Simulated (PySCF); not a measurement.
Finite-field polarisability of F+ (fluorine, charge +1)

[He] 2s2 2p4, high-spin 3P determinant. All numbers are calculated (PySCF 2.14, scalar relativity by spin-free X2C-1e, in aug-cc-pCVTZ-DK). Frozen: 1s2. Energy changes in a uniform field (μhartree):

| axis | F (au) | HF | MP2 | CCSD | CCSD(T) |
| --- | --- | --- | --- | --- | --- |
| x | 0.011 | -108.752 | -110.884 | -110.782 | -111.102 |
| x | 0.022 | -435.045 | -443.587 | -443.180 | -444.459 |
| y | 0.011 | -95.794 | -100.266 | -100.831 | -101.314 |
| y | 0.022 | -383.297 | -401.209 | -403.476 | -405.414 |

By symmetry the remaining axis equals x.

(1) Derive α along x at CCSD(T) from the two fields.

(2) And the mean polarisability at each level?

Answers

(1) With ΔE = −αF²/2 − γF⁴/24, α = −(16 ΔE(F) − ΔE(2F))/(6F²) = 1.836 bohr³.

(2) The components xx, yy, zz at CCSD(T) are 1.836, 1.674, 1.836, the third axis being equal by symmetry to one of the two computed. Means: HF 1.726, MP2 1.774, CCSD 1.776, CCSD(T) 1.782 bohr³.
